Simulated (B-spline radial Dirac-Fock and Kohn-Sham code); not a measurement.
# Relativistic shifts of the levels of Es⁵⁴⁺

System: Es⁵⁴⁺ in the configuration [Kr] 4d9.

Both columns are ΔSCF binding energies of the configuration average from a radial finite-basis atomic code: non-relativistic Hartree-Fock with a point nucleus, and Dirac-Fock with a finite nucleus and the Coulomb interaction alone, averaged over the two j levels with weights 2j+1.

```csv
shell,Hartree-Fock (eV),Dirac-Fock (eV),shift (eV),shift (%)
1s,120427.3,142185.4,+21758.10,+18.07
2s,23648.0,29764.0,+6116.06,+25.86
2p,22994.2,25140.1,+2145.95,+9.33
3s,8139.3,9791.3,+1651.98,+20.30
3p,7824.2,8482.7,+658.53,+8.42
4s,3809.5,4372.7,+563.22,+14.78
4p,3657.8,3894.4,+236.54,+6.47
4d,3386.4,3408.6,+22.21,+0.66
```

Relativity binds 1s, 2s, 2p, 3s, 3p, 4s, 4p, 4d more strongly, among those listed most of all 2s in relative terms.

Values without a named source are computed, but for edge energies of neutral atoms, which are taken from tables.
